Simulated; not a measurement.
`F/C=C/C(F)F` and `F/C(=C/C(F)F)C(F)F` differ in one atom or group.

PBE0-D4/def2-TZVP geometries, multiplicity 1. Each molecule was computed in one conformer, which needn't be the lowest.

| property | `F/C=C/C(F)F` |
| --- | --- |
| HOMO–LUMO gap (B3LYP/def2-TZVPP) / eV | 7.34 |
| zero-point energy (PBE0-D4/def2-TZVP) / kJ/mol | 153.4 |
| LUMO energy (ωB97M-V/def2-TZVPP) / eV | 1.80 |
| HOMO energy (PBE/def2-TZVPP) / eV | -6.92 |
| ideal-gas entropy at 298 K and 1 bar (rigid rotor, harmonic PBE0-D4/def2-TZVP) / J/(mol·K) | 323 |
| HOMO–LUMO gap (ωB97M-V/def2-TZVPP) / eV | 12.28 |

(1) Give the same properties after the change, and the shifts. (An estimate is asked.)

Results:

(1) The program gave:
| property | `F/C(=C/C(F)F)C(F)F` | shift |
| --- | --- | --- |
| HOMO–LUMO gap (B3LYP/def2-TZVPP) / eV | 7.09 | -0.25 |
| zero-point energy (PBE0-D4/def2-TZVP) / kJ/mol | 188.6 | 35.2 |
| LUMO energy (ωB97M-V/def2-TZVPP) / eV | 1.06 | -0.74 |
| HOMO energy (PBE/def2-TZVPP) / eV | -7.35 | -0.43 |
| ideal-gas entropy at 298 K and 1 bar (rigid rotor, harmonic PBE0-D4/def2-TZVP) / J/(mol·K) | 399 | 76 |
| HOMO–LUMO gap (ωB97M-V/def2-TZVPP) / eV | 12.04 | -0.24 |

With PBE0 the HOMO falls by 0.50 eV and the LUMO falls by 0.76 eV, so the gap narrows by about 0.26 eV. PBE moves the HOMO by -0.43 eV and ωB97M-V by -0.51 eV. The zero-point energy changes by 35.2 kJ/mol with +9 modes. Modes under 60 cm⁻¹, often nearly free rotors, make the harmonic entropy too high.

B3LYP here is the variant with VWN-RPA as its local correlation; programs differ in this.

Positive LUMOs are unbound, so they and the gaps depend on the basis.

Wall-clock times of runs on species here (9 to 12 atoms): PBE0-D4/def2-TZVPP single point (2 runs), 1.6 to 9.6 s each on 2 to 4 threads, plus one NVIDIA H100 GPU for one of the runs; PBE0-D4/def2-TZVP vibrational analysis (2 runs), 81 s to 2.7 min each on 2 to 4 threads, plus one NVIDIA H100 GPU for one of the runs. They ran on AMD EPYC 7R13 or Arm Neoverse V2. The hosts and some GPUs were shared with other jobs. The program was a development build.
